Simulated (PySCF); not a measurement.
Al(F)2(Cl)(SH2) (AlClF2H2S), SMILES S.[F][Al]([Cl])[F] (of its parts, which are bonded in the computed structure), neutral, multiplicity 1.

The structure is a stationary point at PBE0-D3(BJ)/def2-SVP. The structure was generated by enumeration; whether it is a known compound was not checked.

Method: TDA-ωB97X/def2-SVPD (PySCF).

Vertical excitations. Gas-phase values at a fixed geometry.

```json
[
 {"state": "S1", "energy (eV)": "7.22", "λ (nm)": "172", "f": "0.000", "main pairs": "HOMO−2→LUMO+1 42 %, HOMO→LUMO+1 41 %, HOMO−3→LUMO+1 7 %"},
 {"state": "S2", "energy (eV)": "8.08", "λ (nm)": "154", "f": "0.113", "main pairs": "HOMO→LUMO 65 %, HOMO−2→LUMO 15 %"},
 {"state": "S3", "energy (eV)": "8.31", "λ (nm)": "149", "f": "0.051", "main pairs": "HOMO−1→LUMO 60 %, HOMO−1→LUMO+2 17 %"},
 {"state": "S4", "energy (eV)": "8.54", "λ (nm)": "145", "f": "0.050", "main pairs": "HOMO→LUMO+2 34 %, HOMO−2→LUMO 34 %, HOMO→LUMO 7 %"},
 {"state": "S5", "energy (eV)": "8.75", "λ (nm)": "142", "f": "0.001", "main pairs": "HOMO−1→LUMO+1 68 %"},
 {"state": "S6", "energy (eV)": "8.87", "λ (nm)": "140", "f": "0.045", "main pairs": "HOMO→LUMO+1 30 %, HOMO−2→LUMO+1 25 %, HOMO−2→LUMO 12 %, HOMO→LUMO+2 8 %"},
 {"state": "S7", "energy (eV)": "9.17", "λ (nm)": "135", "f": "0.149", "main pairs": "HOMO→LUMO+2 32 %, HOMO−2→LUMO 14 %, HOMO→LUMO+1 13 %, HOMO−2→LUMO+1 12 %"},
 {"state": "S8", "energy (eV)": "9.21", "λ (nm)": "135", "f": "0.004", "main pairs": "HOMO−1→LUMO+2 55 %, HOMO−1→LUMO 13 %, HOMO−1→LUMO+1 12 %"},
 {"state": "S9", "energy (eV)": "9.59", "λ (nm)": "129", "f": "0.001", "main pairs": "HOMO−1→LUMO+3 38 %, HOMO−1→LUMO+6 28 %"},
 {"state": "S10", "energy (eV)": "9.67", "λ (nm)": "128", "f": "0.021", "main pairs": "HOMO→LUMO+3 32 %, HOMO−3→LUMO 14 %, HOMO→LUMO+6 9 %, HOMO−2→LUMO 6 %"},
 {"state": "T1", "energy (eV)": "6.77", "λ (nm)": "183", "f": "0", "main pairs": "HOMO−2→LUMO+1 43 %, HOMO→LUMO+1 36 %, HOMO−3→LUMO+1 8 %"},
 {"state": "T2", "energy (eV)": "7.46", "λ (nm)": "166", "f": "0", "main pairs": "HOMO→LUMO 28 %, HOMO−2→LUMO 21 %, HOMO−2→LUMO+2 16 %, HOMO→LUMO+2 10 %"},
 {"state": "T3", "energy (eV)": "8.02", "λ (nm)": "155", "f": "0", "main pairs": "HOMO→LUMO+2 34 %, HOMO→LUMO 34 %, HOMO→LUMO+7 5 %"},
 {"state": "T4", "energy (eV)": "8.06", "λ (nm)": "154", "f": "0", "main pairs": "HOMO−1→LUMO 46 %, HOMO−1→LUMO+2 28 %"}
]
```
Triplets are in the Tamm–Dancoff approximation.
